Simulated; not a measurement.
Reactions of `C[O][Cd][Cl]`.

Isolated molecules relaxed with PBE0-D4/def2-TZVP; ΔE leaves out vibrations. CCSD(T)/CBS is the MP2 limit (def2-TZVPP, def2-QZVPP) plus CCSD(T) − MP2 in def2-TZVPP, frozen cores. This one scheme is used for every species. Functionals use def2-TZVPP. B3LYP here is the variant with VWN-RPA as its local correlation; programs differ in this. Triplets are unrestricted, without spin–orbit coupling. def2 core potentials past Kr. For Br, Cd outer-core shells are correlated without core-valence functions, which leaves a few kJ/mol of doubt a bond. Scalar relativity is left out up to krypton. One conformer a species, not always the lowest.

```json
{"reaction": "`C[O][Cd][Cl]` + H₂S → `[SH][Cd][Cl]` + CH₃OH", "ωB97M-V (eV)": "-1.03", "B3LYP-D4 (eV)": "-0.97", "r2SCAN-D4 (eV)": "-0.97", "revPBE-D4 (eV)": "-0.93"}
{"reaction": "`C[O][Cd][Cl]` + HBr → `[Cl][Cd][Br]` + CH₃OH", "ωB97M-V (eV)": "-1.56", "B3LYP-D4 (eV)": "-1.48", "r2SCAN-D4 (eV)": "-1.47", "revPBE-D4 (eV)": "-1.37"}
{"reaction": "`C[O][Cd][Cl]` → `[CH2]` (triplet) + `[OH][Cd][Cl]`", "ωB97M-V (eV)": "3.88", "B3LYP-D4 (eV)": "3.84", "r2SCAN-D4 (eV)": "3.65", "revPBE-D4 (eV)": "3.82"}
{"reaction": "`C[O][Cd][Cl]` + `CO[CH2][AlH2]` → `CO[CH2][AlH][CH3]` + `[OH][Cd][Cl]`", "ωB97M-V (eV)": "-1.09", "B3LYP-D4 (eV)": "-1.02", "r2SCAN-D4 (eV)": "-1.11", "revPBE-D4 (eV)": "-1.04"}
{"reaction": "`C[O][Cd][Cl]` + `[OH][AlH][Cl]` → `C[O][AlH][Cl]` + `[OH][Cd][Cl]`", "ωB97M-V (eV)": "-0.07", "B3LYP-D4 (eV)": "-0.06", "r2SCAN-D4 (eV)": "-0.04", "revPBE-D4 (eV)": "-0.04"}
{"reaction": "`C[O][Cd][Cl]` + NH₃ → `C[O][Cd][NH2]` + HCl", "ωB97M-V (eV)": "1.37", "B3LYP-D4 (eV)": "1.34", "r2SCAN-D4 (eV)": "1.34", "revPBE-D4 (eV)": "1.25"}
```

Task: Give the CCSD(T)/CBS values in the same order. (Best estimate.)

Result: the program gave: -1.02, -1.55, 3.81, -1.12, -0.08, 1.35 eV.

Largest T1 diagnostic: 0.016, for `C[O][Cd][NH2]`.

Wall times of runs on species here (2 to 14 atoms): revPBE-D4/def2-TZVPP single point (15 runs), 0.15 to 2.7 s each; PBE-D4/def2-TZVPP single point (15 runs), 0.2 to 3.4 s each; r2SCAN-D4/def2-TZVPP single point (15 runs), 0.45 to 7.5 s each; PBE0-D4/def2-TZVP relaxation (15 runs), 0.6 to 52 s each; CCSD(T)/def2-TZVPP single point (15 runs), 0.25 s to 7.8 min each; PBE0-D4/def2-TZVP vibrational analysis (15 runs), 1.5 s to 3.9 min each. They ran on 2 to 4 threads of AMD EPYC 7R13 or Arm Neoverse V1 (where recorded). Some hosts were shared, so the times are rough. The program was a development build.
